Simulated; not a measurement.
Md14+, configuration [Hg] 5f6 6p1. Method: Dirac Kohn-Sham, LB94 model potential, spin-unpolarised, spherical densities, finite nucleus; open shells fill j = l - 1/2 first; Fermi nuclear charge, rms radius 5.89 fm (estimated from 0.836 A^(1/3) + 0.57 fm); computed with a radial shooting solver on a logarithmic mesh with Libxc functionals.

Unscreened Slater integrals over Kohn-Sham orbitals (cm^-1). Large and small components are both included. Empty in this configuration: 5f7/2.

integral          value
F0(5f5/2,5f5/2)  234490
F2(5f5/2,5f5/2)  121490
F4(5f5/2,5f5/2)   81593
F0(5f5/2,6p1/2)  193700
G2(5f5/2,6p1/2)   53267
F0(5f5/2,6s1/2)  200640
G3(5f5/2,6s1/2)   53354
F0(5f5/2,5d5/2)  252090
F2(5f5/2,5d5/2)  129410
F4(5f5/2,5d5/2)   86878
G1(5f5/2,5d5/2)  160400
G3(5f5/2,5d5/2)  101270
G5(5f5/2,5d5/2)   73120
F0(5f5/2,5f7/2)  232730
F2(5f5/2,5f7/2)  120650
F4(5f5/2,5f7/2)   81035
G2(5f5/2,5f7/2)  120400
G4(5f5/2,5f7/2)   80892
G6(5f5/2,5f7/2)   60315
F0(6p1/2,6p1/2)  173510
F0(6p1/2,6s1/2)  177790
G1(6p1/2,6s1/2)  124030
F0(6p1/2,5d5/2)  201890
G3(6p1/2,5d5/2)   30166
F0(6p1/2,5f7/2)  192870
G4(6p1/2,5f7/2)   42842
F0(6s1/2,6s1/2)  182560
F0(6s1/2,5d5/2)  209880
G2(6s1/2,5d5/2)   39705
F0(6s1/2,5f7/2)  199710
G3(6s1/2,5f7/2)   54816
F0(5d5/2,5d5/2)  275070
F2(5d5/2,5d5/2)  145860
F4(5d5/2,5d5/2)  100040
F0(5d5/2,5f7/2)  249820
F2(5d5/2,5f7/2)  127820
F4(5d5/2,5f7/2)   85648
G1(5d5/2,5f7/2)  158100
G3(5d5/2,5f7/2)   99725
G5(5d5/2,5f7/2)   71993
F0(5f7/2,5f7/2)  231020
F2(5f7/2,5f7/2)  119900
F4(5f7/2,5f7/2)   80553
F6(5f7/2,5f7/2)   60065

Run time: the run behind this needed 0.25 s of wall time on one thread (processor not recorded).
